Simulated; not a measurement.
Reactions of C$_{2}$H$_{3}$FO$_{2}$ (`O=COCF`).

Computed with an electronic-structure code on PBE0-D4/def2-TZVP structures; ΔE is electronic, products minus reactants. CBS: MP2 limit from def2 TZ/QZ plus the TZ coupled-cluster correction, frozen cores. This one scheme is used for every species. One conformer a species, not always the lowest.

Question: Order these by ΔE at CCSD(T)/CBS, lowest first. (An estimate is asked.)
A. `O=COCF` + `CBS` → `CBSCF` + `O=CO`
B. `O=COCF` + `O[SiH2]F` → `O=CO[SiH2]F` + `OCF`
C. `O=COCF` + acetone → `CC(=O)CC=O` + `OCF`
D. `O=COCF` + `NC=O` → `O=CNCF` + `O=CO`

Answer: D (-0.22 eV), A (-0.13 eV), B (+0.10 eV), C (+0.42 eV).

Largest T1 diagnostic: 0.016, for `O=CO`.

Wall times of runs on species here: PBE0-D4/def2-TZVP vibrational analysis (9 runs), 7 s to 2.3 min each. They ran on 2 to 4 threads of various AMD EPYC, Arm Neoverse and Intel Xeon processors (where recorded). Some shared hosts; development build.
